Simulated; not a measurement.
Results of a calculation; reference values are marked as such.
The silicon ion Si3+, 11 electrons, occupied as [He] 2s1 2p6 3s1 3d1 (not the ground configuration).

Level of theory: Dirac Kohn-Sham, PBE, spin-unpolarised, spherical densities, finite nucleus; open shells fill j = l - 1/2 first; Fermi nuclear charge, rms radius 3.1224 fm (a radial shooting solver on a logarithmic mesh with Libxc functionals).

Energy parts (eV):
| part | energy |
|---|---|
| total | -7664.220 |
| kinetic | 7687.996 |
| electron-nucleus | -17754.721 |
| Hartree | 2913.491 |
| exchange-correlation | -510.987 |

Orbitals (lengths in bohr, moments of r in powers of bohr):
| orbital | occ. | eigenvalue (eV) | <r^4> |
|---|---|---|---|
| 1s1/2 | 2 | -1854.674 | 0.0007174 |
| 2s1/2 | 1 | -196.9251 | 0.2381 |
| 2p1/2 | 2 | -154.4229 | 0.2301 |
| 2p3/2 | 4 | -153.7217 | 0.2332 |
| 3s1/2 | 1 | -45.0802 | 17.72 |
| 3d3/2 | 1 | -23.3928 | 51.63 |
| 3d5/2 | 0 | -23.3878 | 51.67 |

The highest occupied level is 3d3/2 at -23.393 eV. The density falls to 0.001 e/bohr^3 at r = 3.47 bohr. The electron density at the nucleus is 1852 e/bohr^3.

The run behind this took 0.06 s (wall time) on one thread (processor not recorded).
